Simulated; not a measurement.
Kr6+, 30 electrons, occupied as [Ar] 3d9.5 4s2 4f0.5 (fractional occupations, a model configuration). Calculated with a radial shooting solver on a logarithmic mesh with Libxc functionals: scalar-relativistic Kohn-Sham, SCAN, spin-unpolarised, spherical densities, finite nucleus; meta-GGA in the generalised Kohn-Sham scheme; Fermi nuclear charge, rms radius 4.1884 fm.

Normalised radial functions P(r) = r R(r), r in bohr:

r,2s
0.005477,0.6516
0.007247,0.7969
0.009513,0.9467
0.01249,1.0896
0.01652,1.2009
0.02169,1.2319
0.02846,1.1313
0.03736,0.8392
0.04943,0.2928
0.06489,-0.4634
0.08517,-1.3303
0.1127,-2.1036
0.1479,-2.4581
0.1942,-2.2595
0.2548,-1.6142
0.3372,-0.8419
0.4426,-0.3132
0.5809,-0.0756
0.7686,-0.0099
1.009,-0.0007
1.324,0.0000
1.738,0.0000
2.3,0.0000
3.019,0.0000
3.963,0.0000
5.243,0.0000
6.882,0.0000

2s: eigenvalue -1988.3 eV, 1 radial node at r = 0.0554 bohr, <r> = 0.183 bohr, 90 % of the charge inside 0.283 bohr.

Empty levels of this run are not shown, since the potential may be unsettled where no density lies.

Timing: the calculation behind this took 0.11 s (wall time) on one thread (processor not recorded).
